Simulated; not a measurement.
Basis sets compared for C2H2Cl4S2Zn⁴⁻ (relaxed from a model of [ZnCl4(edt)]4-, whose bonding it doesn't keep). The state is a singlet with charge -4. Geometry PBE-D4/def2-SVPD, loosely relaxed. The program on 4 threads of Arm Neoverse N1 on a shared host; times are rough, and most runs start from earlier orbitals.

| atom | x (Å) | y (Å) | z (Å) |
| --- | --- | --- | --- |
| Zn1 | -0.011 | 0.016 | -0.020 |
| Cl2 | 6.382 | -5.468 | -16.233 |
| Cl3 | 5.811 | 12.154 | 12.299 |
| S4 | -0.596 | -2.298 | 0.166 |
| C5 | -2.243 | -2.019 | 0.735 |
| C6 | -2.851 | -0.814 | 0.950 |
| S7 | -2.153 | 0.790 | 0.719 |
| H8 | -2.834 | -2.934 | 0.932 |
| H9 | -3.897 | -0.824 | 1.311 |
| Cl10 | 0.577 | 0.722 | -2.215 |
| Cl11 | 1.815 | 0.674 | 1.354 |

The 6-31G sets use Cartesian d functions. B3LYP takes the VWN-RPA correlation. A multiply charged anion in the gas phase is held together partly by the finite basis. At PBE-D4/def2-SVPD, PBE-D4/def2-TZVPD, B3LYP-D4/6-31G, B3LYP-D4/def2-TZVPD and others the highest occupied level of the charge -4 singlet lies above zero (up to 4.68 eV). The electron is either unbound and held by the finite basis, or the level is raised by self-interaction error. The geometry of the charge -4 singlet is only loosely relaxed. In the singlet geometry the species has come apart into loosely held pieces.

```tsv
level	functions	energy (Eh)	HOMO (eV)	LUMO (eV)	wall time
PBE-D4/def2-SVPD	252	-4491.6692	4.68	7.31	7.5 s
B3LYP-D4/6-31G	129	-4493.7988	4.49	9.88	5.5 s
PBE0-D4/def2-SVPD	252	-4491.9146	3.73	7.85	15 s
```

Estimate the rows for PBE-D4/def2-TZVPD (with forces), B3LYP-D4/def2-TZVPD, PBE0-D4/def2-TZVPD.


```
                          level  functions  energy (Eh)  HOMO (eV)  LUMO (eV)  wall time
PBE-D4/def2-TZVPD (with forces)        419   -4492.8617       4.68       6.74       18 s
            B3LYP-D4/def2-TZVPD        419   -4494.4868       3.93       6.99       43 s
             PBE0-D4/def2-TZVPD        419   -4493.0910       3.75       7.15       52 s
```
